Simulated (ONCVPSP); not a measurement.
**nobelium: one change to an ONCV potential, before and after**

ONCVPSP 4.0.1 input, shortened (lines: element, Z, core and valence counts, functional; n l f; lmax; l rc ep ncon nbas qcut; lloc lpopt rc5 dvloc0; l nproj debl; icmod fcfact rcfact), LDA (Perdew-Wang 92), scalar-relativistic:

```
  No 102.00   13    4  -001012      upf
    1    0    2.00
    2    0    2.00
    2    1    6.00
    3    0    2.00
    3    1    6.00
    3    2   10.00
    4    0    2.00
    4    1    6.00
    4    2   10.00
    4    3   14.00
    5    0    2.00
    5    1    6.00
    5    2   10.00
    5    3   14.00
    6    0    2.00
    6    1    6.00
    7    0    2.00
    3
    0    2.15    0.00    5    8    4.20
    1    2.15    0.00    4    7    5.20
    2    2.20    0.08    4    8    4.30
    3    1.15    0.00    4    8   13.10
    4    3    0.80    2.00
    0    2    1.80
    1    2    0.60
    2    2    3.70
    3    2    3.20
    0    0.00    0.00
```

In the p channel the program set the typed energies aside and used -0.950, 0.250 Ha. In the d channel the program set the typed energies aside and used 0.050, 3.750 Ha.

All-electron outer shells of the reference configuration (LDA (PZ), scalar-relativistic, ld1.x):

```
shell  level (eV)  outermost node (bohr)  outermost maximum (bohr)
   6s      -64.32                   0.64                      1.09
   6p      -25.85                   0.73                      1.35
   5f       -5.94                   0.36                      0.79
   7s       -4.35                   1.45                      3.08
```

Change: f: rc 1.42.

Cutoffs: the cutoffs (Ha) at which the residual kinetic energy of the hardest occupied pseudo-wave falls to 1 and 0.1 mHa per electron; they do not see the model core or the augmentation charge, which bear on the density cutoff. Errors are all-electron minus pseudo energies relative to the spin-unpolarised reference configuration.

**Question.** Predict the effect on cutoff, ghosts and configuration errors.

**Answer.** The potential gets softer (75 Ha and 84 Ha → 65 Ha and 72 Ha); the bound ghosts move from p, s to f, p, s; of the 4 tests that both files solve, the error grows in 3 and shrinks in 1 by more than 15 % and 0.3 meV (median size 10.4 → 168.3 meV). A larger radius leaves more room for a smooth pseudo-wave, so fewer plane waves are needed.

```csv
quantity,base,changed
"cutoff, loose",75 Ha,65 Ha
"cutoff, tight",84 Ha,72 Ha
loose cutoff by channel,"s 21 Ha, p 7.0 Ha, f 75 Ha","s 21 Ha, p 7.0 Ha, f 65 Ha"
bound ghosts,"s, p","s, p, f"
GHOST(+) flags under 300 eV,d at 59.8 eV,d at 59.8 eV
"error for 5f14 6s2 6p6 7s1, meV [ΔE 7.16 eV]",-5.2,-151
"error for 5f14 6s2 6p6 7s0, meV [ΔE 20.37 eV]",-14,-186
"error for 5f13 6s2 6p6 7s0, meV [ΔE 49.35 eV]",+43,-5.9
"error for 5f14 6s2 6p6 7s0 7p2, meV [ΔE 7.82 eV]",-6.8,-209
s: phases at 2.18 bohr within 0.05 rad from the reference energy up to (Ha; the scan ends near 5),4.4,4.4
p: phases at 2.18 bohr within 0.05 rad from the reference energy up to (Ha; the scan ends near 5),to the end of the scan,to the end of the scan
d: phases at 2.23 bohr within 0.05 rad from the reference energy up to (Ha; the scan ends near 5),2.1,2.1
```

 A true bound ghost makes a file unfit for plane-wave use even where its test errors are small: the radial tests pick states by their node count and pass the ghost by.

Two timed runs behind this took 4.9 s of wall time each, on one thread (processor not recorded).
